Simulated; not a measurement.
# Nudged elastic band run: ClH$_{3}$OSn

The input (input.yaml):

```yaml
crystal:
  periodic: [false, false, false]
  atoms:
    - { symbol: Sn, position_ang: [0.265175, 0.06146, 0.090253] }
    - { symbol: Cl, position_ang: [0.632664, 0.057952, 2.416857] }
    - { symbol: H, position_ang: [1.778853, -0.273954, -0.628661] }
    - { symbol: H, position_ang: [-0.532224, 1.499282, -0.342822] }
    - { symbol: O, position_ang: [-1.042052, -1.367363, -0.295359] }
    - { symbol: H, position_ang: [-0.791315, -2.221978, 0.074532] }
basis:
  gaussian: { orbitals: def2-SVP }
hamiltonian:
  xc: pbe0
  dispersion: d4
neb:
  order_check: false
  images: 7
  f_tol: 0.05
  max_iterations: 60
  final_atoms:
    - { symbol: Sn, position_ang: [-0.27648178, 0.04336054, -0.87641399] }
    - { symbol: Cl, position_ang: [1.62578422, 0.33778992, 1.53135914] }
    - { symbol: H, position_ang: [2.64488776, -0.28878831, 1.05300614] }
    - { symbol: H, position_ang: [-1.0966244, 1.31790793, 0.05622873] }
    - { symbol: O, position_ang: [-1.40781565, -1.39668172, -0.04090767] }
    - { symbol: H, position_ang: [-1.17864915, -2.25818936, -0.40847235] }
  initial_path:
    images:
      - { positions_ang: [[0.265175, 0.06146, 0.090253], [0.632664, 0.057952, 2.416857], [1.778853, -0.273954, -0.628661], [-0.532224, 1.499282, -0.342822], [-1.042052, -1.367363, -0.295359], [-0.791315, -2.221978, 0.074532]] }
      - { positions_ang: [[0.19873175, 0.04610476, 0.06774209], [0.8475549, 0.04530401, 2.34791112], [1.81225903, -0.20191204, -0.39089992], [-0.60540703, 1.47812644, -0.40335122], [-1.00766493, -1.42679562, -0.38784372], [-0.93437272, -2.18542854, 0.08124166]] }
      - { positions_ang: [[0.1322885, 0.03074951, 0.04523118], [1.06244581, 0.03265602, 2.27896524], [1.84566506, -0.12987008, -0.15313883], [-0.67859006, 1.45697089, -0.46388044], [-0.97327786, -1.48622825, -0.48032845], [-1.07743045, -2.14887909, 0.08795131]] }
      - { positions_ang: [[0.06584526, 0.01539427, 0.02272027], [1.27733671, 0.02000802, 2.21001936], [1.87907109, -0.05782811, 0.08462225], [-0.75177309, 1.43581533, -0.52440967], [-0.93889079, -1.54566087, -0.57281317], [-1.22048817, -2.11232963, 0.09466097]] }
      - { positions_ang: [[-0.00059799, 3.902e-05, 0.00020936], [1.49222761, 0.00736003, 2.14107347], [1.91247712, 0.01421385, 0.32238334], [-0.82495611, 1.41465977, -0.58493889], [-0.90450372, -1.6050935, -0.6652979], [-1.36354589, -2.07578018, 0.10137062]] }
      - { positions_ang: [[-0.06956894, 0.0108694, -0.21894648], [1.52561676, 0.0899675, 1.98864489], [2.09557978, -0.06153669, 0.50503904], [-0.89287319, 1.39047181, -0.42464698], [-1.03033171, -1.55299055, -0.50920034], [-1.31732171, -2.12138247, -0.02609012]] }
      - { positions_ang: [[-0.13853988, 0.02169978, -0.43810232], [1.55900591, 0.17257498, 1.83621631], [2.27868244, -0.13728723, 0.68769474], [-0.96079026, 1.36628385, -0.26435508], [-1.15615969, -1.50088761, -0.35310279], [-1.27109752, -2.16698477, -0.15355086]] }
      - { positions_ang: [[-0.20751083, 0.03253016, -0.65725816], [1.59239507, 0.25518245, 1.68378772], [2.4617851, -0.21303777, 0.87035044], [-1.02870733, 1.34209589, -0.10406317], [-1.28198767, -1.44878467, -0.19700523], [-1.22487333, -2.21258707, -0.28101161]] }
      - { positions_ang: [[-0.27648178, 0.04336054, -0.87641399], [1.62578422, 0.33778992, 1.53135914], [2.64488776, -0.28878831, 1.05300614], [-1.0966244, 1.31790793, 0.05622873], [-1.40781565, -1.39668172, -0.04090767], [-1.17864915, -2.25818936, -0.40847235]] }
```

Command:

```bash
$ dft run input.yaml --threads 2 --pin off --max-ram 3072MiB --backend cpu --events-out ev --progress --plain --runs-dir out
```

Output, in part (warnings, iteration lines, the closing report on the highest movable image, with atoms numbered from 0):

```
NEB end point (image 0): max|allowed force component| = 1.405e-2 eV/Å (the criterion of neb.relax_end_points is 1.000e-2)
NEB end point (image 8): max|allowed force component| = 3.304e-3 eV/Å (the criterion of neb.relax_end_points is 1.000e-2)
NEB iter   1: max|band force component| = 3.462e1 eV/Å  barrier→ = 5.9649 eV  barrier← = 4.9655 eV  Δτ_max = 0.1966 Å  (226 SCF iters)
NEB iter   2: max|band force component| = 4.670e0 eV/Å  barrier→ = 2.2411 eV  barrier← = 1.2417 eV  Δτ_max = 0.1937 Å  (221 SCF iters)
NEB iter   3: max|band force component| = 1.646e0 eV/Å  barrier→ = 2.1134 eV  barrier← = 1.1140 eV  Δτ_max = 0.2000 Å  (217 SCF iters)
NEB iter   4: max|band force component| = 2.611e0 eV/Å  barrier→ = 1.9185 eV  barrier← = 0.9191 eV  Δτ_max = 0.0993 Å  (216 SCF iters)
NEB iter   5: max|band force component| = 8.520e-1 eV/Å  barrier→ = 1.7289 eV  barrier← = 0.7295 eV  Δτ_max = 0.1956 Å  (204 SCF iters)
NEB iter   6: max|band force component| = 1.870e0 eV/Å  barrier→ = 1.7488 eV  barrier← = 0.7494 eV  Δτ_max = 0.1001 Å  (214 SCF iters)
NEB iter   7: max|band force component| = 1.632e0 eV/Å  barrier→ = 1.8020 eV  barrier← = 0.8026 eV  Δτ_max = 0.0882 Å  (200 SCF iters)
NEB iter   8: max|band force component| = 7.469e-1 eV/Å  barrier→ = 1.7497 eV  barrier← = 0.7503 eV  Δτ_max = 0.0618 Å  (203 SCF iters)
NEB iter   9: max|band force component| = 9.179e-1 eV/Å  barrier→ = 1.7215 eV  barrier← = 0.7221 eV  CI = image 4  Δτ_max = 0.1020 Å  (204 SCF iters)
NEB iter  10: max|band force component| = 6.886e-1 eV/Å  barrier→ = 1.8707 eV  barrier← = 0.8713 eV  CI = image 4  Δτ_max = 0.0720 Å  (206 SCF iters)
NEB iter  11: max|band force component| = 3.637e-1 eV/Å  barrier→ = 1.8464 eV  barrier← = 0.8470 eV  CI = image 4  Δτ_max = 0.0353 Å  (208 SCF iters)
NEB iter  12: max|band force component| = 1.281e-1 eV/Å  barrier→ = 1.8465 eV  barrier← = 0.8471 eV  CI = image 4  Δτ_max = 0.0232 Å  (205 SCF iters)
NEB iter  13: max|band force component| = 3.961e-2 eV/Å  barrier→ = 1.8456 eV  barrier← = 0.8462 eV  CI = image 4  Δτ_max = 0.0000 Å  (379 SCF iters)
Total energy: -20437.40617536 eV, -751.0608239731 hartree
Atom 0 at     0.197382     0.008109    -0.366526 Å, force     0.003233    -0.003313     0.019824 eV/Å
Atom 1 at     1.263241     0.131661     2.076551 Å, force     0.004849     0.010097     0.000028 eV/Å
Atom 2 at     1.781627    -0.235664     0.429718 Å, force    -0.010282    -0.002444    -0.007714 eV/Å
Atom 3 at    -0.767430     1.429495    -0.475950 Å, force     0.004539    -0.005645    -0.000161 eV/Å
Atom 4 at    -1.249051    -1.341067    -0.235696 Å, force    -0.015155     0.028884    -0.009389 eV/Å
Atom 5 at    -0.914667    -2.237135    -0.113297 Å, force     0.012817    -0.027578    -0.002589 eV/Å
Dipole moment:     0.178267    -0.116106    -0.554868 e Å
```

The forces met the threshold. A vibrational analysis at the climbing image gives one clearly imaginary mode, 993i cm⁻¹: a first-order saddle point. The orbitals stay closed-shell, which can raise the energy where a bond breaks towards radicals; this wasn't checked here.

Final band (atoms are numbered from 1 in the order of the input):

```
image  path coordinate (Å)  energy (kcal/mol)  Sn1–H3 (Å)  Cl2–H3 (Å)
    0                 0.00                0.0        1.71        3.27
    1                 0.39                1.9        1.70        3.02
    2                 0.77               11.5        1.69        2.60
    3                 1.16               30.4        1.69        2.17
    4                 1.55               42.6        1.79        1.77
    5                 1.99               30.3        2.15        1.36
    6                 2.43               25.3        2.68        1.29
    7                 2.87               23.6        3.16        1.29
    8                 3.31               23.0        3.52        1.29
```

Run time: 2.6 min on 2 threads of Arm Neoverse V1, with other jobs on the host, peak memory 0.15 GiB.
